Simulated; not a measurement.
Reactions of C₂H₈GeSi, SMILES `C=[CH][GeH2][SiH3]`.

Isolated molecules relaxed with PBE0-D4/def2-TZVP; ΔE leaves out vibrations. CBS: MP2 limit from def2 TZ/QZ plus the TZ coupled-cluster correction, frozen cores. This one scheme is used for every species. Functionals use def2-TZVPP. def2 core potentials past Kr. For Ge, Mg, Sb, Se, Sn outer-core shells are correlated without core-valence functions, which leaves a few kJ/mol of doubt a bond. Scalar relativity is left out up to krypton. Each species was taken in one conformer, which may not be the lowest.

| reaction | r2SCAN-D4 (kJ/mol) | PBE0-D4 (kJ/mol) | CCSD/CBS(def2) (kJ/mol) | CCSD(T)/CBS(def2) (kJ/mol) |
| --- | --- | --- | --- | --- |
| `C=[CH][GeH2][SiH3]` + `O[SiH2][SeH]` → `[SiH3][SiH2][SeH]` + `C=[CH][GeH2][OH]` | 81 | 77 | 83 | 82 |
| `C=[CH][GeH2][SiH3]` + CH₃OH → `O[CH2][GeH2][SiH3]` + `C=C` | 15 | 15 | 15 | 15 |
| `C=[CH][GeH2][SiH3]` + `[Cl][SbH2]` → `C=[CH][GeH3]` + `[SiH3][SbH][Cl]` | -15 | -16 | -18 | -18 |
| `C=[CH][GeH2][SiH3]` + `COB(O)F` → `COB(F)O[SiH3]` + `C=[CH][GeH3]` | -67 | -56 | -74 | -71 |
| `C=[CH][GeH2][SiH3]` + `C=CO[SiH2]C` → `C=[CH][GeH2][CH]=C` + `C[SiH2]O[SiH3]` | -118 | -110 | -140 | -137 |
| `C=[CH][GeH2][SiH3]` + `[OH][Mg][SH]` → `[SiH3][O][Mg][SH]` + `C=[CH][GeH3]` | -99 | -89 | -108 | -105 |
| `C=[CH][GeH2][SiH3]` + `BCCCl` → `[BH2][GeH2][SiH3]` + `C=CCCCl` | 20 | 19 | 21 | 21 |
| `C=[CH][GeH2][SiH3]` + `[OH][SnH2][SH]` → `C=[CH][GeH2][OH]` + `[SiH3][SnH2][SH]` | -11 | -15 | -14 | -12 |
| `C=[CH][GeH2][SiH3]` + `CCBBO` → `CCBB[SiH3]` + `C=[CH][GeH2][OH]` | 114 | 120 | 118 | 118 |
| `C=[CH][GeH2][SiH3]` + SiH₄ → `[SiH3][GeH2][SiH3]` + `C=C` | -39 | -42 | -35 | -35 |

Largest T1 diagnostic: 0.013, for `[OH][SnH2][SH]`.

Wall-clock times of runs on species here (4 to 15 atoms): PBE0-D4/def2-TZVPP single point (26 runs), 0.45 to 23 s each on 2 to 4 threads, plus one NVIDIA H100 GPU for one of the runs; PBE0-D4/def2-TZVP vibrational analysis (19 runs), 9 s to 6.1 min each on 2 to 4 threads. They ran on various AMD EPYC, Arm Neoverse and Intel Xeon processors (where recorded). Some hosts and some GPUs were shared with other jobs. The program was a development build.
